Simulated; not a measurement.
Nudged elastic band run: Cl₃H₃HfO

input.yaml

```yaml
crystal:
  periodic: [false, false, false]
  atoms:
    - { symbol: Hf, position_ang: [-0.217926, 0.258015, -0.042426] }
    - { symbol: O, position_ang: [-0.450622, 0.302619, 1.83572] }
    - { symbol: H, position_ang: [-0.569, 0.303465, 2.787669] }
    - { symbol: Cl, position_ang: [2.059932, 0.51832, -0.570885] }
    - { symbol: Cl, position_ang: [-1.425399, 2.04676, -0.968924] }
    - { symbol: Cl, position_ang: [-1.062441, -1.761479, -0.909359] }
    - { symbol: H, position_ang: [1.116275, -2.665481, 1.24277] }
    - { symbol: H, position_ang: [1.60888, -2.270119, 1.663236] }
basis:
  gaussian: { orbitals: def2-SVP }
hamiltonian:
  xc: r2scan
  dispersion: d4
neb:
  order_check: false
  images: 9
  f_tol: 0.05
  max_iterations: 60
  final_atoms:
    - { symbol: Hf, position_ang: [0.37281553, -0.15002124, -0.1315716] }
    - { symbol: O, position_ang: [-0.40017465, -0.57988423, 2.01511281] }
    - { symbol: H, position_ang: [-1.13201654, -1.21319345, 2.08519107] }
    - { symbol: Cl, position_ang: [1.60653413, -0.24474192, -2.12100361] }
    - { symbol: Cl, position_ang: [-0.09891479, 2.13324577, 0.18401448] }
    - { symbol: Cl, position_ang: [-1.36728607, -1.73320742, -0.56144026] }
    - { symbol: H, position_ang: [1.82311591, -0.67175577, 0.87714593] }
    - { symbol: H, position_ang: [0.25562548, -0.80834174, 2.69035217] }
  initial_path:
    images:
      - { positions_ang: [[-0.217926, 0.258015, -0.042426], [-0.450622, 0.302619, 1.83572], [-0.569, 0.303465, 2.787669], [2.059932, 0.51832, -0.570885], [-1.425399, 2.04676, -0.968924], [-1.062441, -1.761479, -0.909359], [1.116275, -2.665481, 1.24277], [1.60888, -2.270119, 1.663236]] }
      - { positions_ang: [[-0.17554631, 0.20440189, -0.03496514], [-0.36018112, 0.24675868, 1.95150326], [-0.63600305, 0.19029583, 2.78184675], [2.12146654, 0.41502791, -0.62711495], [-1.38350152, 2.0419389, -0.94886545], [-1.08497135, -1.82705395, -0.88989836], [1.12003122, -2.47105893, 1.13271003], [1.4584046, -2.06821033, 1.67258486]] }
      - { positions_ang: [[-0.13316662, 0.15078878, -0.02750427], [-0.26974024, 0.19089837, 2.06728652], [-0.70300611, 0.07712666, 2.77602451], [2.18300108, 0.31173582, -0.6833449], [-1.34160404, 2.03711779, -0.92880689], [-1.1075017, -1.8926289, -0.87043773], [1.12378744, -2.27663687, 1.02265006], [1.30792919, -1.86630165, 1.68193372]] }
      - { positions_ang: [[-0.09078693, 0.09717566, -0.02004341], [-0.17929936, 0.13503805, 2.18306977], [-0.77000916, -0.0360425, 2.77020226], [2.24453561, 0.20844373, -0.73957485], [-1.29970656, 2.03229669, -0.90874834], [-1.13003205, -1.95820386, -0.85097709], [1.12754366, -2.0822148, 0.91259009], [1.15745379, -1.66439298, 1.69128257]] }
      - { positions_ang: [[-0.04840724, 0.04356255, -0.01258255], [-0.08885848, 0.07917774, 2.29885303], [-0.83701222, -0.14921167, 2.76438001], [2.30607015, 0.10515164, -0.7958048], [-1.25780908, 2.02747559, -0.88868978], [-1.1525624, -2.02377881, -0.83151646], [1.13129988, -1.88779273, 0.80253012], [1.00697839, -1.46248431, 1.70063143]] }
      - { positions_ang: [[-0.00602755, -0.01005056, -0.00512169], [0.0015824, 0.02331742, 2.41463629], [-0.90401527, -0.26238084, 2.75855776], [2.36760469, 0.00185955, -0.85203475], [-1.2159116, 2.02265448, -0.86863123], [-1.17509275, -2.08935376, -0.81205582], [1.1350561, -1.69337066, 0.69247015], [0.85650298, -1.26057563, 1.70998029]] }
      - { positions_ang: [[0.06974107, -0.0380447, -0.03041167], [-0.07876901, -0.09732291, 2.3347316], [-0.94961553, -0.45254336, 2.62388443], [2.21539058, -0.04746074, -1.10582852], [-0.99251224, 2.04477274, -0.65810209], [-1.21353141, -2.01812449, -0.76193271], [1.27266806, -1.48904768, 0.7294053], [0.73632748, -1.17012885, 1.90605466]] }
      - { positions_ang: [[0.14550968, -0.06603883, -0.05570165], [-0.15912042, -0.21796324, 2.2548269], [-0.99521578, -0.64270588, 2.48921109], [2.06317646, -0.09678104, -1.35962229], [-0.76911288, 2.066891, -0.44757295], [-1.25197008, -1.94689523, -0.7118096], [1.41028002, -1.2847247, 0.76634046], [0.61615198, -1.07968207, 2.10212904]] }
      - { positions_ang: [[0.2212783, -0.09403297, -0.08099163], [-0.23947183, -0.33860357, 2.17492221], [-1.04081603, -0.8328684, 2.35453775], [1.91096235, -0.14610133, -1.61341607], [-0.54571351, 2.08900926, -0.2370438], [-1.29040874, -1.87566596, -0.66168648], [1.54789199, -1.08040172, 0.80327562], [0.49597648, -0.9892353, 2.29820342]] }
      - { positions_ang: [[0.29704691, -0.12202711, -0.10628162], [-0.31982324, -0.4592439, 2.09501751], [-1.08641629, -1.02303092, 2.21986441], [1.75874824, -0.19542163, -1.86720984], [-0.32231415, 2.11112751, -0.02651466], [-1.32884741, -1.80443669, -0.61156337], [1.68550395, -0.87607875, 0.84021077], [0.37580098, -0.89878852, 2.49427779]] }
      - { positions_ang: [[0.37281553, -0.15002124, -0.1315716], [-0.40017465, -0.57988423, 2.01511281], [-1.13201654, -1.21319345, 2.08519107], [1.60653413, -0.24474192, -2.12100361], [-0.09891479, 2.13324577, 0.18401448], [-1.36728607, -1.73320742, -0.56144026], [1.82311591, -0.67175577, 0.87714593], [0.25562548, -0.80834174, 2.69035217]] }
```

Run as:

```bash
$ dft run input.yaml --threads 4 --pin off --max-ram 5120MiB --backend cpu --events-out ev --progress --plain --runs-dir out
```

Output, in part (warnings, iteration lines, the closing report on the highest movable image, with atoms numbered from 0):

```
NEB end point (image 0): max|allowed force component| = 6.402e-3 eV/Å (the criterion of neb.relax_end_points is 1.000e-2)
NEB end point (image 10): max|allowed force component| = 2.385e-2 eV/Å (the criterion of neb.relax_end_points is 1.000e-2)
NEB iter   1: max|band force component| = 1.209e1 eV/Å  barrier→ = 3.3550 eV  barrier← = 2.4135 eV  Δτ_max = 0.2000 Å  (337 SCF iters)
NEB iter   2: max|band force component| = 2.733e0 eV/Å  barrier→ = 1.8719 eV  barrier← = 0.9304 eV  Δτ_max = 0.2000 Å  (317 SCF iters)
NEB iter   3: max|band force component| = 4.319e0 eV/Å  barrier→ = 1.4311 eV  barrier← = 0.4896 eV  Δτ_max = 0.1034 Å  (334 SCF iters)
NEB iter   4: max|band force component| = 1.275e0 eV/Å  barrier→ = 1.3310 eV  barrier← = 0.3896 eV  Δτ_max = 0.2000 Å  (307 SCF iters)
NEB iter   5: max|band force component| = 8.280e-1 eV/Å  barrier→ = 1.2703 eV  barrier← = 0.3288 eV  Δτ_max = 0.2000 Å  (306 SCF iters)
NEB iter   6: max|band force component| = 1.169e0 eV/Å  barrier→ = 1.3459 eV  barrier← = 0.4044 eV  Δτ_max = 0.1010 Å  (313 SCF iters)
NEB iter   7: max|band force component| = 5.496e-1 eV/Å  barrier→ = 1.4169 eV  barrier← = 0.4754 eV  Δτ_max = 0.2000 Å  (284 SCF iters)
NEB iter   8: max|band force component| = 6.732e-1 eV/Å  barrier→ = 1.4319 eV  barrier← = 0.4904 eV  CI = image 6  Δτ_max = 0.1977 Å  (316 SCF iters)
NEB iter   9: max|band force component| = 3.839e-1 eV/Å  barrier→ = 1.3781 eV  barrier← = 0.4367 eV  CI = image 6  Δτ_max = 0.1550 Å  (293 SCF iters)
NEB iter  10: max|band force component| = 7.161e-1 eV/Å  barrier→ = 1.4135 eV  barrier← = 0.4721 eV  CI = image 6  Δτ_max = 0.0787 Å  (294 SCF iters)
NEB iter  11: max|band force component| = 5.200e-1 eV/Å  barrier→ = 1.3897 eV  barrier← = 0.4482 eV  CI = image 6  Δτ_max = 0.0796 Å  (278 SCF iters)
NEB iter  12: max|band force component| = 8.758e-1 eV/Å  barrier→ = 1.3846 eV  barrier← = 0.4432 eV  CI = image 6  Δτ_max = 0.0396 Å  (279 SCF iters)
NEB iter  13: max|band force component| = 2.261e-1 eV/Å  barrier→ = 1.3788 eV  barrier← = 0.4373 eV  CI = image 6  Δτ_max = 0.0782 Å  (281 SCF iters)
NEB iter  14: max|band force component| = 1.845e-1 eV/Å  barrier→ = 1.3671 eV  barrier← = 0.4256 eV  CI = image 6  Δτ_max = 0.0797 Å  (279 SCF iters)
NEB iter  15: max|band force component| = 2.839e-1 eV/Å  barrier→ = 1.3535 eV  barrier← = 0.4120 eV  CI = image 6  Δτ_max = 0.0395 Å  (278 SCF iters)
NEB iter  16: max|band force component| = 1.656e-1 eV/Å  barrier→ = 1.3481 eV  barrier← = 0.4067 eV  CI = image 6  Δτ_max = 0.0395 Å  (282 SCF iters)
NEB iter  17: max|band force component| = 9.437e-2 eV/Å  barrier→ = 1.3437 eV  barrier← = 0.4022 eV  CI = image 6  Δτ_max = 0.0789 Å  (283 SCF iters)
NEB iter  18: max|band force component| = 7.752e-2 eV/Å  barrier→ = 1.3370 eV  barrier← = 0.3955 eV  CI = image 6  Δτ_max = 0.0788 Å  (280 SCF iters)
NEB iter  19: max|band force component| = 1.721e-1 eV/Å  barrier→ = 1.3337 eV  barrier← = 0.3922 eV  CI = image 6  Δτ_max = 0.0395 Å  (279 SCF iters)
NEB iter  20: max|band force component| = 6.989e-2 eV/Å  barrier→ = 1.3333 eV  barrier← = 0.3919 eV  CI = image 6  Δτ_max = 0.0784 Å  (285 SCF iters)
NEB iter  21: max|band force component| = 7.514e-2 eV/Å  barrier→ = 1.3331 eV  barrier← = 0.3917 eV  CI = image 6  Δτ_max = 0.0394 Å  (285 SCF iters)
NEB iter  22: max|band force component| = 3.835e-2 eV/Å  barrier→ = 1.3330 eV  barrier← = 0.3916 eV  CI = image 6  Δτ_max = 0.0000 Å  (667 SCF iters)
Total energy: -40961.26128687 eV, -1505.2985877525 hartree
Atom 0 at     0.123275    -0.371931    -0.051026 Å, force    -0.000639    -0.006379     0.000609 eV/Å
Atom 1 at    -0.517020    -0.631412     1.973088 Å, force     0.024597     0.006317    -0.001004 eV/Å
Atom 2 at    -0.714048     0.036740     2.645141 Å, force    -0.010473     0.002921     0.003157 eV/Å
Atom 3 at     2.018688    -0.074942    -1.418972 Å, force    -0.001149     0.002461     0.001769 eV/Å
Atom 4 at    -0.711122     1.833293    -0.042594 Å, force    -0.002873     0.003946    -0.001622 eV/Å
Atom 5 at    -1.221738    -1.929737    -1.162049 Å, force     0.002179     0.000519     0.000470 eV/Å
Atom 6 at     1.446053    -1.160899     1.216102 Å, force    -0.002663    -0.003014    -0.000447 eV/Å
Atom 7 at     0.635609    -0.969012     1.878112 Å, force    -0.008979    -0.006771    -0.002933 eV/Å
Dipole moment:    -0.079837     0.016524     0.731314 e Å
```

The run converged. A vibrational analysis at the climbing image gives one clearly imaginary mode, 973i cm⁻¹: a first-order saddle point. The orbitals stay closed-shell, which can raise the energy where a bond breaks towards radicals; this wasn't checked here.

Final band (atoms are numbered from 1 in the order of the input):

```tsv
image	path coordinate (Å)	energy (kcal/mol)	H7–H8 (Å)	Hf1–H7 (Å)	O2–H8 (Å)
0	0.00	0.0	0.76	3.46	3.30
1	0.70	0.2	0.76	3.52	2.98
2	1.39	0.2	0.76	3.44	3.09
3	2.09	1.7	0.76	3.11	2.53
4	2.78	6.0	0.76	2.65	2.21
5	3.48	14.1	0.78	2.30	1.86
6	4.18	30.7	1.06	1.99	1.20
7	5.14	22.5	2.02	1.85	0.97
8	6.10	22.0	2.81	1.84	0.97
9	7.07	22.1	2.38	1.84	0.97
10	8.03	21.7	2.40	1.84	0.97
```

Run time: 7.2 min on 4 threads of Intel(R) Xeon(R) Platinum 8488C (Sapphire Rapids), on a shared host, peak memory 0.26 GiB.
